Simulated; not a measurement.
The californium ion Cf54+, 44 electrons, occupied as [Kr] 4d7 5d1 (not the ground configuration). Method: scalar-relativistic Kohn-Sham, PBEsol, spin-polarised, spherical densities, finite nucleus; open shells are filled with parallel spins first (spin-orbit coupling, left out, can overturn this in heavy ions); Fermi nuclear charge, rms radius 5.84 fm (estimated from 0.836 A^(1/3) + 0.57 fm); computed with a radial shooting solver on a logarithmic mesh with Libxc functionals.

Radial electron density D(r) = 4 pi r^2 rho(r):

```
   r/bohr * D(r) (the largest magnitude, 196, reaches the edge; | marks zero)
 0.001106 |         *
 0.001257 |          *
 0.001429 |            *
 0.001624 |              *
 0.001845 |                *
 0.002081 |                   *
 0.002365 |                     *
 0.002688 |                        *
 0.003055 |                           *
 0.003472 |                             *
 0.003946 |                                *
 0.004485 |                                  *
 0.005097 |                                     *
 0.005793 |                                      *
 0.006584 |                                       *
 0.007483 |                                        *
 0.008505 |                                       *
 0.009666 |                                      *
  0.01099 |                                     *
  0.01249 |                                    *
  0.01419 |                                   *
  0.01613 |                                  *
  0.01833 |                                   *
  0.02083 |                                      *
  0.02368 |                                          *
  0.02691 |                                              *
  0.03035 |                                                  *
  0.03449 |                                                     *
   0.0392 |                                                      *
  0.04455 |                                                    *
  0.05063 |                                                 *
  0.05755 |                                             *
  0.06541 |                                          *
  0.07434 |                                           *
  0.08449 |                                             *
  0.09603 |                                                 *
   0.1091 |                                                  *
    0.124 |                                              *
    0.141 |                                      *
   0.1602 |                             *
   0.1821 |                      *
    0.207 |                    *
   0.2352 |                     *
   0.2674 |                     *
   0.3039 |                   *
   0.3454 |              *
   0.3925 |        *
   0.4426 |    *
    0.503 | *
   0.5717 |*
   0.6498 |*
   0.7385 *
   0.8394 *
    0.954 *
    1.084 *
    1.232 *
```

D(r) has 4 maxima, at r = 0.00754, 0.0386, 0.106, 0.257 bohr, and minima at 0.0156, 0.0686, 0.207 bohr, inside which lie 1.82, 10.79, 29.18 electrons.

The run behind this needed 0.2 s on one thread (processor not recorded).
